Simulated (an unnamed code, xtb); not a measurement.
**Ranking isomers of C4H5FSe**

9 gas-phase structures of C4H5FSe, from a drawn sample of its isomers (lower ones may exist). Each was relaxed with GFN2-xTB; where two conformers were screened, the lower at r2SCAN-D4/def2-SVP is listed:

A. `FC1=CCC[Se]1`, a singlet
B. `F[C@@H]1CC=C[Se]1`, a singlet
C. `FC1=C[Se]CC1`, a singlet
D. `F[C@@H]1C[C@H]1C=[Se]`, a singlet
E. `C[C@@H]1C=C(F)[Se]1`, a singlet
F. `FC=C1C[Se]C1`, a singlet
G. `F[C@@H]1C=C[Se]C1`, a singlet
H. `C=CCC(F)=[Se]`, a singlet
I. `F[C@@H]1C=CC[Se]1`, a singlet

**Question.** Make a reasoned guess at their ranking by r2SCAN-D4/def2-SVP single-point energy.

**Answer.** Calculated order at r2SCAN-D4/def2-SVP: C (0.000), G (0.000), B (0.004), I (0.022), A (0.084), H (0.635), E (0.661), F (0.780), D (0.902) eV. Less than 1 kcal/mol parts C and G; G and B; B and I; H and E, so the order within those pairs means little. CCSD(T)/def2-SVP + ΔMP2/def2-TZVPP after further relaxation puts G lowest instead.

Energies above the lowest of each column, in eV; the last columns are at PBE0-D3(BJ)/def2-SVP geometries and were run for some of them only (a dash: not run or not comparable):

```tsv
structure	GFN2-xTB	HF/STO-3G	r2SCAN-D4/def2-SVP	PBE0-D3(BJ)/def2-SVP	CCSD(T)/def2-SVP + ΔMP2/def2-TZVPP
C	0.000	0.000	0.000	0.000	0.107
G	0.096	0.223	0.000	0.007	0.000
B	0.052	0.187	0.004	0.018	0.030
I	0.128	0.232	0.022	0.035	0.022
A	0.056	0.013	0.084	0.093	0.201
H	0.778	1.856	0.635	0.765	–
E	0.667	0.981	0.661	–	–
F	0.619	0.973	0.780	–	–
D	0.630	2.134	0.902	–	–
```

CCSD(T)/def2-SVP + ΔMP2/def2-TZVPP puts G lowest of those it was run on, with B and I within 1 kcal/mol; GFN2-xTB picks C, HF/STO-3G picks C. CCSD(T)/def2-SVP + ΔMP2/def2-TZVPP orders those it was run on as G (0.000), I (0.022), B (0.030), C (0.107), A (0.201) eV. Less than 1 kcal/mol parts G and I; I and B, so the order within those pairs means little. Flexible structures stand in one conformer each, not always the lowest. Frequencies (GFN2-xTB) were run for A, B, C, G, I alone. ΔMP2 is the change of the MP2 energy from the smaller to the larger basis.

Over these structures GFN2-xTB departs from r2SCAN-D4/def2-SVP by 0.098 eV on average once a common shift is removed. The r2SCAN-D4/def2-SVP energy: about 3.9 s on a shared host (unnamed code).

Hardware used for the timed runs behind this: 2 threads of Intel Xeon at 2.7 GHz. The machines were shared, and the unnamed code was a development build.
